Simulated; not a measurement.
Reactions of `S=C[SiH2]Br`.

Gas-phase electronic energies from the program, PBE0-D4/def2-TZVP geometries. CCSD(T)/CBS is the MP2 limit (def2-TZVPP, def2-QZVPP) plus CCSD(T) − MP2 in def2-TZVPP, frozen cores. This one scheme is used for every species. Functionals use def2-TZVPP. B3LYP here is the variant with VWN-RPA as its local correlation; programs differ in this. def2 core potentials past Kr. For Br, Ge, Se, Zr outer-core shells are correlated without core-valence functions, which leaves a few kJ/mol of doubt a bond. Scalar relativity is left out up to krypton. Each species was taken in one conformer, which may not be the lowest.

```csv
reaction,CCSD(T)/CBS(def2) (kJ/mol)
`S=C[SiH2]Br` + CH₃SH → `CSC=S` + `[SiH3]Br`,-2
`S=C[SiH2]Br` + `[SiH3]C[SiH2][SeH]` → `[SiH3]C[SiH2]Br` + `S=C[SiH2][SeH]`,-2
`S=C[SiH2]Br` + HCl → `Cl[SiH2]Br` + `C=S`,-92
`S=C[SiH2]Br` + `[Cl][GeH3]` → `[Cl][GeH2][SiH2]Br` + `C=S`,-12
`S=C[SiH2]Br` + `CNBBr` → `Br[SiH2]Br` + `CNBC=S`,?
`S=C[SiH2]Br` + `[SiH3][SeH]` → `S=C[SiH2][SeH]` + `[SiH3]Br`,?
`S=C[SiH2]Br` + HBr → `Br[SiH2]Br` + `C=S`,-90
`S=C[SiH2]Br` + `BOC` → `BOC[SiH2]Br` + `C=S`,14
`S=C[SiH2]Br` + `[F][Zr]([F])([F])[SeH]` → `S=C[SiH2][SeH]` + `[F][Zr]([F])([F])[Br]`,?
```

(1) Fill in the missing values. (An estimate is asked.)

Largest T1 diagnostic: 0.016, for `C=S`.

Results:

(1) The program gave: `S=C[SiH2]Br` + `CNBBr` → `Br[SiH2]Br` + `CNBC=S`: -19.4 kJ/mol; `S=C[SiH2]Br` + `[SiH3][SeH]` → `S=C[SiH2][SeH]` + `[SiH3]Br`: +0.8 kJ/mol; `S=C[SiH2]Br` + `[F][Zr]([F])([F])[SeH]` → `S=C[SiH2][SeH]` + `[F][Zr]([F])([F])[Br]`: -30.6 kJ/mol.

Wall times of runs on species here (2 to 12 atoms): PBE0-D4/def2-TZVPP single point (21 runs), 0.2 to 5.5 s each; MP2/def2-QZVPP single point (16 runs), 5 to 38 s each; PBE0-D4/def2-TZVP relaxation (21 runs), 0.65 s to 2.7 min each; CCSD(T)/def2-TZVPP single point (21 runs), 0.25 s to 4.4 min each. They ran on 2 to 4 threads of various AMD EPYC, Arm Neoverse and Intel Xeon processors (where recorded). Some hosts were shared, so the times are rough. The program was a development build.
